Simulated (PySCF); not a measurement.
SMILES CC[C@@H]1[SiH2][SiH2][C@H]1F, C4H11FSi2

Molfile (atoms numbered from 1):
```
C4H11FSi2
     RDKit          3D

 18 18  0  0  0  0  0  0  0  0999 V2000
    2.4711    0.0544   -0.3499 C   0  0  0  0  0  0  0  0  0  0  0  0
    1.2297   -0.6017    0.2396 C   0  0  0  0  0  0  0  0  0  0  0  0
   -0.0173   -0.2798   -0.5737 C   0  0  2  0  0  0  0  0  0  0  0  0
   -0.6339    1.5512   -0.6373 Si  0  0  0  0  0  4  0  0  0  0  0  0
   -2.6410    0.3858   -0.4331 Si  0  0  0  0  0  4  0  0  0  0  0  0
   -1.2965   -0.9681   -0.0579 C   0  0  1  0  0  0  0  0  0  0  0  0
   -1.4946   -2.2031   -0.6637 F   0  0  0  0  0  0  0  0  0  0  0  0
    2.3395    1.1344   -0.3966 H   0  0  0  0  0  0  0  0  0  0  0  0
    3.3477   -0.1621    0.2567 H   0  0  0  0  0  0  0  0  0  0  0  0
    2.6538   -0.3115   -1.3581 H   0  0  0  0  0  0  0  0  0  0  0  0
    1.0896   -0.2534    1.2674 H   0  0  0  0  0  0  0  0  0  0  0  0
    1.3735   -1.6862    0.2749 H   0  0  0  0  0  0  0  0  0  0  0  0
    0.1437   -0.6386   -1.5962 H   0  0  0  0  0  0  0  0  0  0  0  0
   -0.2039    2.2688   -1.8419 H   0  0  0  0  0  0  0  0  0  0  0  0
   -0.1597    2.3287    0.5150 H   0  0  0  0  0  0  0  0  0  0  0  0
   -3.5780    0.5485    0.6835 H   0  0  0  0  0  0  0  0  0  0  0  0
   -3.4224    0.0294   -1.6179 H   0  0  0  0  0  0  0  0  0  0  0  0
   -1.2102   -1.1904    1.0126 H   0  0  0  0  0  0  0  0  0  0  0  0
  1  2  1  0
  2  3  1  0
  3  4  1  0
  4  5  1  0
  5  6  1  0
  6  7  1  0
  6  3  1  0
  1  8  1  0
  1  9  1  0
  1 10  1  0
  2 11  1  0
  2 12  1  0
  3 13  1  6
  4 14  1  0
  4 15  1  0
  5 16  1  0
  5 17  1  0
  6 18  1  1
M  END
```

The calculation used TDDFT wB97X-D/def2-SVPD circular dichroism and optical rotation, one conformer, gas phase (PySCF 2.14.0). Geometry: GFN2-xTB.

The molecule is flexible and this is one conformer; a measurement averages over conformers.

Task: Draw the ECD and absorption spectra from the lowest 16 states, each a Gaussian of half-width 0.3 eV at 1/e height.

Result: 
```tsv
E (eV)	λ (nm)	Δε (L mol⁻¹ cm⁻¹)	ε (L mol⁻¹ cm⁻¹)
5.63	220	+0.10	35.7
5.78	214	+0.45	154
5.93	209	+1.26	425
6.08	204	+2.29	794
6.23	199	+2.73	1180
6.38	194	+1.69	1970
6.53	190	-1.07	4300
6.68	186	-4.42	9170
6.83	181	-2.78	15100
6.98	178	+13.47	17700
7.13	174	+39.13	14800
7.28	170	+47.59	9320
7.43	167	+27.42	4960
7.58	163	-3.57	3080
7.73	160	-28.13	3260
7.88	157	-42.96	4370
8.03	154	-48.12	5470
8.18	152	-36.39	6540
8.33	149	-2.20	7770
```
Δε uses R in velocity form, ε uses f in length form. Only the states computed contribute, so the short-wavelength end is incomplete.

Run time: the PySCF run behind this (18 atoms in its input) took 2.5 min of wall time on one thread of Arm Neoverse V1, with a peak memory of 1.1 GiB. The host was shared with other jobs, which can slow a run.
